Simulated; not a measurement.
Results of a calculation; reference values are marked as such.
Species: Lu47+. Configuration: [Ar] 3d5 4f1 (not the ground configuration).

Code: a radial shooting solver on a logarithmic mesh with Libxc functionals. Model: scalar-relativistic Kohn-Sham, r2SCAN, spin-unpolarised, spherical densities, finite nucleus; meta-GGA in the generalised Kohn-Sham scheme; Fermi nuclear charge, rms radius 5.37 fm.

Energy parts (eV):
| part | energy |
|---|---|
| total | -345349.29 |
| kinetic | 381375.56 |
| electron-nucleus | -776543.73 |
| Hartree | 55189.43 |
| exchange-correlation | -5370.54 |

Orbitals (lengths in bohr, moments of r in powers of bohr; <r^-3> diverges for s and p1/2; r(max) is where P^2 peaks):
| orbital | occ. | eigenvalue (eV) | <r^-3> | r(max) | <1/r> |
|---|---|---|---|---|---|
| 1s | 2 | -66120.47 | - | 0.01213 | 82.19 |
| 2s | 2 | -13538.92 | - | 0.06911 | 19.30 |
| 2p | 6 | -12251.40 | 17040 | 0.05643 | 17.64 |
| 3s | 2 | -4910.093 | - | 0.1905 | 7.475 |
| 3p | 6 | -4519.365 | 4178 | 0.1868 | 6.976 |
| 3d | 5 | -4098.531 | 558.5 | 0.1503 | 6.615 |
| 4f | 1 | -1999.845 | 54.26 | 0.3087 | 3.240 |

The highest occupied level is 4f at -1999.8 eV. The electron density at the nucleus is 1.173e+06 e/bohr^3 (large components only).

Run on one thread of a shared host, so times are rough (Intel(R) Xeon(R) Platinum 8259CL CPU @ 2.50GHz): 0.1 s of CPU time, 0.1 s wall, 10 iterations on 2189 mesh points.
